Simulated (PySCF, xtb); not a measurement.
Si(F)(Cl)2(OMe) (CH₃Cl₂FOSi), SMILES Cl[Si](F)(OC)Cl.

xtb with GFN2-xTB at its own geometry gives an orbital gap of 7.68 eV and a dipole moment of 2.70 D.

Geometry optimised at B3LYP-D3(BJ)/def2-SVP. One conformer was computed; it need not be the lowest.

Question: What does HF/def2-TZVP (PySCF) give? (The exact figures need the calculation; the answer reports its results.)

Answer: gap 16.73 eV (levels -12.92 and 3.81 eV), dipole 2.18 D.
